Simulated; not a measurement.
# Computed against measured: atomisation enthalpy at 298 K

6 molecules with oxygen; the atomisation enthalpy at 298 K in kJ/mol, computed less measured. Shapes, held fixed at every level: PBE0-D4/def2-TZVP. Flexible molecules stand in one conformer, not always the lowest. Thermal terms are harmonic and unscaled (PBE0-D4/def2-TZVP); the spin-orbit lowering of the free atoms is taken from their spectra. Programs: an electronic-structure code. Measured values: Active Thermochemical Tables, CRC Handbook of Chemistry and Physics, NIST-JANAF tables.

Levels: A = HF/def2-TZVPP; B = SPW92/def2-TZVPP; C = r2SCAN0-D4/def2-TZVPP.

```
                     molecule  from tabulated heats      A      B    C
         CO2 (carbon dioxide)                  1609   -599   +349  -63
      NOF (nitrosyl fluoride)                   867   -640   +366  -73
                  H2O (water)                   927   -326   +133  -41
       C4H10O (diethyl ether)                  5549  -1494   +797  -66
    C5H8O2 (methyl crotonate)                  6169  -1783  +1019  -94
C4H10O2 (1,1-dimethoxyethane)                  5936  -1711   +935  -90
```

Task: Which level does best on this set, which worst, and which err to one side?

Result: 
```json
{"level": "HF/def2-TZVPP", "kind": "Hartree–Fock", "mean error": "-1092.2", "mean absolute error": "1092.2", "worst case": "C5H8O2"}
{"level": "SPW92/def2-TZVPP", "kind": "LDA", "mean error": "+599.8", "mean absolute error": "599.8", "worst case": "C5H8O2"}
{"level": "r2SCAN0-D4/def2-TZVPP", "kind": "global hybrid", "mean error": "-71.2", "mean absolute error": "71.2", "worst case": "C5H8O2"}
```

On this set r2SCAN0-D4/def2-TZVPP has the smallest mean absolute error and HF/def2-TZVPP the largest. HF/def2-TZVPP is too low in 6 of 6; SPW92/def2-TZVPP is too high in 6 of 6; r2SCAN0-D4/def2-TZVPP is too low in 6 of 6. Heats of the atoms come from ATcT where it has them. The tabulated value of NOF is in doubt (older tables, estimates, or at odds with other calculations) and kept here. Over the 5 molecules whose values aren't doubted the mean absolute errors are A 1182.6; B 646.6; C 70.8. For HF/def2-TZVPP and SPW92/def2-TZVPP the error tends to grow with the atomisation enthalpy. Hartree–Fock lacks correlation and underbinds. The set is small.

Run times: 24 timed runs behind this (inputs of 3 to 16 atoms) needed 0.15 s to 5.2 min of wall time each (median 3.8 s), on 2 to 4 threads of AMD EPYC 7R13 or Intel Xeon 6975P-C (where recorded), plus one NVIDIA H100 GPU for 8 of the runs. Among them: r2SCAN0-D4/def2-TZVPP single point (6 runs), 0.4 to 6 s each on 2 to 4 threads, plus one NVIDIA H100 GPU for 2 of the runs; PBE0-D4/def2-TZVP vibrational analysis (6 runs), 0.8 s to 5.2 min each on 2 to 4 threads, plus one NVIDIA H100 GPU for 2 of the runs. The times give a sense of scale, and aren't a controlled comparison. Some hosts and some GPUs were shared, so the times are rough. The program was a development build.
